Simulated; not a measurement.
Reactions of `F[Si]1([SiH3])[CH2][AlH]1`.

Calculated with an electronic-structure code (gas phase, PBE0-D4/def2-TZVP geometries, no zero-point term in ΔE). CBS: MP2 limit from def2 TZ/QZ plus the TZ coupled-cluster correction, frozen cores. This one scheme is used for every species. DFT in def2-TZVPP. B3LYP here is the variant with VWN-RPA as its local correlation; programs differ in this. Elements past krypton have def2 core potentials. For Sn outer-core shells are correlated without core-valence functions, which leaves a few kJ/mol of doubt a bond. Each species was taken in one conformer, which may not be the lowest.

```
                                                                                             reaction  r2SCAN-D4 (kJ/mol)  B3LYP-D4 (kJ/mol)  CCSD(T)/CBS(def2) (kJ/mol)
`F[Si]1([SiH3])[CH2][AlH]1` + `[NH2][Al]([OH])[F]` → `[NH2][Al]([F])[O][SiH3]` + `F[SiH]1[CH2][AlH]1`                 -98               -105                        -105
            `F[Si]1([SiH3])[CH2][AlH]1` + `C[SiH](F)CF` → `F[Si]1(F)[CH2][AlH]1` + `C[SiH]([SiH3])CF`                   5                  3                           4
                                        `F[Si]1([SiH3])[CH2][AlH]1` → `F[SiH]1[CH2][AlH]1` + `[SiH2]`                 268                241                         243
                `F[Si]1([SiH3])[CH2][AlH]1` + `C=CB(C)Cl` → `C=CB(C)[SiH3]` + `F[Si]1(Cl)[CH2][AlH]1`                  26                 22                          23
                  `F[Si]1([SiH3])[CH2][AlH]1` + `C=C(F)Cl` → `F[Si]1(Cl)[CH2][AlH]1` + `C=C(F)[SiH3]`                -146               -152                        -158
                             `F[Si]1([SiH3])[CH2][AlH]1` + CH₃NH₂ → `NC[SiH3]` + `F[SiH]1[CH2][AlH]1`                  27                 24                          21
                                   `F[Si]1([SiH3])[CH2][AlH]1` + H₂ → `[SiH3][SiH]1[CH2][AlH]1` + H–F                 106                104                          97
                                               `F[Si]1([SiH3])[CH2][AlH]1` → `F[Si]1([AlH2])C[SiH2]1`                 -57                -53                         -51
  `F[Si]1([SiH3])[CH2][AlH]1` + `[OH][SnH]([F])[F]` → `[F][SnH]([F])[O][SiH3]` + `F[SiH]1[CH2][AlH]1`                 -81                -88                         -93
                                               `F[Si]1([SiH3])[CH2][AlH]1` → `[F][Al]1[SiH2]C[SiH2]1`                -148               -151                        -157
```

Largest T1 diagnostic: 0.015, for `F[Si]1([AlH2])C[SiH2]1`.

Wall-clock times of runs on species here (2 to 14 atoms): PBE0-D4/def2-TZVPP single point (22 runs), 0.05 to 9.1 s each; B3LYP-D4/def2-TZVPP single point (22 runs), 0.1 to 14 s each; r2SCAN-D4/def2-TZVPP single point (22 runs), 0.2 to 12 s each; PBE0-D4/def2-TZVP relaxation (22 runs), 0.15 s to 3 min each; PBE0-D4/def2-TZVP vibrational analysis (16 runs), 0.15 s to 5.4 min each; CCSD(T)/def2-TZVPP single point (22 runs), 0.1 s to 7.2 min each. They ran on 2 to 4 threads of various AMD EPYC, Arm Neoverse and Intel Xeon processors (where recorded). Some hosts were shared, so the times are rough. The program was a development build.
